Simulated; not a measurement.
Reactions of CH5FGaNSi (`N=[CH][Ga]([F])[SiH3]`).

Computed with an electronic-structure code on PBE0-D4/def2-TZVP structures; ΔE is electronic, products minus reactants. CBS: MP2 limit from def2 TZ/QZ plus the TZ coupled-cluster correction, frozen cores. This one scheme is used for every species, atoms too. No spin–orbit coupling; open shells (•) take unrestricted orbitals. Spin–orbit coupling would lower the free atoms: a little for C, F, Si; clearly for Ga. Bonds to Ga are less sure, by a few kJ/mol each and by 10 to 20 or more in all where they break to atoms, as the def2 sets lack core-valence functions. Scalar relativity is left out up to krypton. Each species was taken in one conformer, which may not be the lowest.

Order these by ΔE at CCSD(T)/CBS, lowest first. (Estimate.)
A. `N=[CH][Ga]([F])[SiH3]` + `[CH3][AlH2]` → `[CH3][AlH][CH]=N` + `[F][GaH][SiH3]`
B. `N=[CH][Ga]([F])[SiH3]` → C• + F• + Ga• + 5 H• + N• + Si•
C. `N=[CH][Ga]([F])[SiH3]` + HCl → `[F][Ga]([SiH3])[Cl]` + `C=N`
D. `N=[CH][Ga]([F])[SiH3]` + `N[SiH3]` → `N[SiH2][Ga]([F])[SiH3]` + `C=N`
E. `N=[CH][Ga]([F])[SiH3]` + H–F → `[F][Ga]([F])[SiH3]` + `C=N`

C (-1.46 eV), E (-1.11 eV), D (-0.24 eV), A (-0.07 eV), B (+34.20 eV).

Largest T1 diagnostic: 0.015, for `[F][Ga]([F])[SiH3]`.

Wall-clock times of runs on species here: PBE0-D4/def2-TZVP vibrational analysis (9 runs), 1.2 s to 2 min each. They ran on 2 to 4 threads of Arm Neoverse V2 (where recorded). Some shared hosts; development build.
